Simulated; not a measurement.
Reactions of `CSC[SiH3]`.

Computed with an electronic-structure code on PBE0-D4/def2-TZVP structures; ΔE is electronic, products minus reactants. CCSD(T)/CBS is the MP2 limit (def2-TZVPP, def2-QZVPP) plus CCSD(T) − MP2 in def2-TZVPP, frozen cores. This one scheme is used for every species, atoms too. For atomizations the MP2-based limit and the directly extrapolated one differ by several kJ/mol either way, and by 10 to 25 for some Ge, Se and Sn compounds, so smaller differences from it don't rank the levels. Open shells (•) are unrestricted, without spin–orbit coupling. Spin–orbit coupling would lower the free atoms: a little for C, S, Si. Elements past krypton have def2 core potentials. For Ga, Sb outer-core shells are correlated without core-valence functions, so the limit isn't a true one: a few kJ/mol of doubt a bond, and 10 to 20 or more in all where bonds break to atoms. Scalar relativity is left out up to krypton. One conformer a species, not always the lowest.

Question: Order these by ΔE at CCSD(T)/CBS, lowest first. (An estimate is asked.)
A. `CSC[SiH3]` + `FB(F)[SiH3]` → `C[SiH2]B(F)F` + `[SiH3]CS`
B. `CSC[SiH3]` + `[OH][SbH2]` → `[SiH3]C[O][SbH2]` + CH₃SH
C. `CSC[SiH3]` + `[SiH3]S[SiH2]S` → `[SiH3]S[SiH2]S[SiH3]` + `CSC`
D. `CSC[SiH3]` → 2 C• + 8 H• + S• + Si•
E. `CSC[SiH3]` + `CNB[SiH3]` → `CN([SiH3])B[SiH3]` + `CSC`
F. `CSC[SiH3]` + `[OH][Ga]([F])[Cl]` → `[F][Ga]([Cl])[O][SiH3]` + `CSC`
G. `CSC[SiH3]` → `[CH2]` (triplet) + `[SiH3]CS`

Answer: F (-1.06 eV), C (-0.78 eV), A (-0.45 eV), E (-0.35 eV), B (+0.70 eV), G (+4.48 eV), D (+42.42 eV).

Largest T1 diagnostic: 0.014, for `[OH][SbH2]`.

Wall times of runs on species here (3 to 15 atoms): PBE0-D4/def2-TZVPP single point (15 runs), 0.35 to 4.3 s each on 2 to 4 threads, plus one NVIDIA H100 GPU for one of the runs; PBE0-D4/def2-TZVP vibrational analysis (11 runs), 1.9 s to 3.5 min each on 2 to 4 threads. They ran on various AMD EPYC, Arm Neoverse and Intel Xeon processors (where recorded). Some hosts and some GPUs were shared, and the program was a development build.
